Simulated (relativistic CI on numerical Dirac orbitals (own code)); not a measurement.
**Electric-dipole lines of Db30+**

Computed by Dirac-Coulomb-Breit CI, orbitals from a KLI potential per configuration, model QED (radiative potential, 1s self-energy scaled to tabulated hydrogen-like ionisation energies), unscaled Slater integrals (own radial code, finite nucleus).

Configurations in the expansion (outside the closed core [Kr] 4d10 4f14): 5s2 5p6 5d7, 5s2 5p6 5d6 5f, 5s2 5p5 5d8, 5s2 5p4 5d9, 5s2 5p6 5d6 6s, 5s2 5p6 5d6 5g, 5s 5p6 5d8, 5s2 5p6 5d6 6p, 5s2 5p6 5d5 5f 6s, 5s2 5p6 5d5 6s2, 5p6 5d9, 5s2 5p6 5d6 6d, 5s2 5p6 5d5 6p2, 5s 5p5 5d9, 5s2 5p6 5d6 7s, 5s 5p6 5d7 6s. Levels of other configurations are missing.

```tsv
λ vac (nm)	Lower	Upper	A (s⁻¹)	log gf	S velocity/length
6.5084	5s2 5p6 5d7 4F_9/2 [5]	5s2 5p6 5d6 5f 4G°_9/2 [180]	1.06e+11	-0.17	0.66
6.5295	5s2 5p6 5d7 4P_5/2 [7]	5s2 5p6 5d6 5f 2G°_7/2 [182]	1.44e+11	-0.13	0.63
6.5411	5s2 5p6 5d7 4P_5/2 [7]	5s2 5p6 5d6 5f 4F°_7/2 [179]	1.89e+11	-0.01	0.63
6.5453	5s2 5p6 5d7 4F_7/2 [4]	5s2 5p6 5d6 5f 2F°_7/2 [165]	1.16e+11	-0.22	0.64
6.5700	5s2 5p6 5d7 4F_7/2 [4]	5s2 5p6 5d6 5f 2H°_9/2 [161]	1.01e+11	-0.18	0.62
6.6002	5s2 5p6 5d7 2H_11/2 [9]	5s2 5p6 5d6 5f 2I°_11/2 [181]	2.63e+11	0.31	0.63
6.6018	5s2 5p6 5d7 2H_11/2 [9]	5s2 5p6 5d6 5f 4G°_9/2 [180]	1.39e+11	-0.04	0.59
6.6121	5s2 5p6 5d7 4P_5/2 [7]	5s2 5p6 5d6 5f 4P°_5/2 [170]	1.96e+11	-0.11	0.61
6.6128	5s2 5p6 5d7 4F_7/2 [4]	5s2 5p6 5d6 5f 4G°_9/2 [156]	8.99e+10	-0.23	0.63
6.6207	5s2 5p6 5d7 2F_7/2 [10]	5s2 5p6 5d6 5f 2H°_9/2 [185]	1.41e+11	-0.03	0.60
6.6240	5s2 5p6 5d7 4F_9/2 [5]	5s2 5p6 5d6 5f 2F°_7/2 [165]	1.56e+11	-0.08	0.59
6.6585	5s2 5p6 5d7 4F_9/2 [5]	5s2 5p6 5d6 5f 4H°_11/2 [159]	1.55e+11	0.09	0.63
6.6675	5s2 5p6 5d7 4F_9/2 [1]	5s2 5p6 5d6 5f 4G°_11/2 [48]	2.41e+11	0.28	0.62
6.6685	5s2 5p6 5d7 2H_11/2 [9]	5s2 5p6 5d6 5f 2K°_13/2 [171]	2.43e+11	0.36	0.61
6.6708	5s2 5p6 5d7 2D_5/2 [3]	5s2 5p6 5d6 5f 4F°_7/2 [56]	1.67e+11	-0.05	0.60
6.6720	5s2 5p6 5d7 4F_7/2 [4]	5s2 5p6 5d6 5f 2D°_5/2 [148]	1.59e+11	-0.20	0.57
6.6950	5s2 5p6 5d7 2D_5/2 [3]	5s2 5p6 5d6 5f 2F°_5/2 [53]	1.55e+11	-0.21	0.63
6.7228	5s2 5p6 5d7 2P_3/2 [2]	5s2 5p6 5d6 5f 2F°_5/2 [50]	1.22e+11	-0.30	0.59
6.7484	5s2 5p6 5d7 4F_9/2 [1]	5s2 5p6 5d6 5f 4F°_9/2 [46]	2.00e+11	0.13	0.60
6.8588	5s2 5p6 5d7 4F_9/2 [1]	5s2 5p6 5d6 5f 4F°_7/2 [42]	1.47e+11	-0.08	0.56
```

Terms are leading LS components. Brackets give the number of a level in order of energy, since labels repeat. The list gives strong lines, with weight on those to low levels, among the lowest 200 of 2889 levels, so that lines to higher ones, which can be the strongest, are missing. Levels whose partners in the same complex of configurations lie outside the list can be far off, and so can their lines. Rates are taken at the computed energies, electric ones in the length gauge. A velocity-to-length ratio far from 1 marks an uncertain rate.

At this charge energies of transitions that change n are usually good to better than 1 %, and those within a shell (Δn = 0) to a few per cent. Terms inside the open d or f shell come out 10 to 20 % too wide with unscaled integrals.

LS names give the leading component of a level, which can be under half, so a name can repeat, a term be missing and a line seem to break the LS rules.

Run time: the run behind this took 2.3 s (wall time) on one thread (processor not recorded).
